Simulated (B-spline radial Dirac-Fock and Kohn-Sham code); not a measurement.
## Conversion-electron coefficients: Es, 34.2 keV

Z = 99 (einsteinium), transition energy 34.2 keV. These are calculated numbers from a radial B-spline solver; the model is a Dirac-Hartree-Slater potential of the neutral atom with a Latter tail (no hole, which puts coefficients of high multipoles low close above an edge), finite nucleus with surface currents. The K shell is not open to conversion at this energy. Subshells that would emit electrons below 1 keV are left out.

| subshell | electron energy (keV) | E2 | E4 | M1 | M2 | M4 |
| --- | --- | --- | --- | --- | --- | --- |
| L1 | 7.38 | 55.9 | 6690 | 148 | 8240 | 920000 |
| L2 | 8.19 | 1610 | 1.24e+06 | 19.7 | 394 | 21800 |
| L3 | 13.79 | 1360 | 1.44e+06 | 0.677 | 4280 | 5.23e+07 |
| M1 | 27.25 | 17.9 | 17300 | 36.2 | 2450 | 1.54e+06 |
| M2 | 27.63 | 444 | 1.32e+06 | 5.36 | 165 | 77000 |
| M3 | 28.95 | 393 | 846000 | 0.183 | 1300 | 2.79e+07 |
| M4 | 29.57 | 6.62 | 1.49e+06 | 0.0247 | 25.9 | 355000 |
| M5 | 29.83 | 3.48 | 1.65e+06 | 0.0122 | 0.917 | 6.73e+06 |
| total |  | 4210 | 1.04e+07 | 226 | 18400 | 1.06e+08 |

Task: For a pure M1 transition, what fraction of decays emits a photon?

Result: 1/(1 + α) = 0.00441 with the total α = 226; the total includes the outer subshells that are not listed.
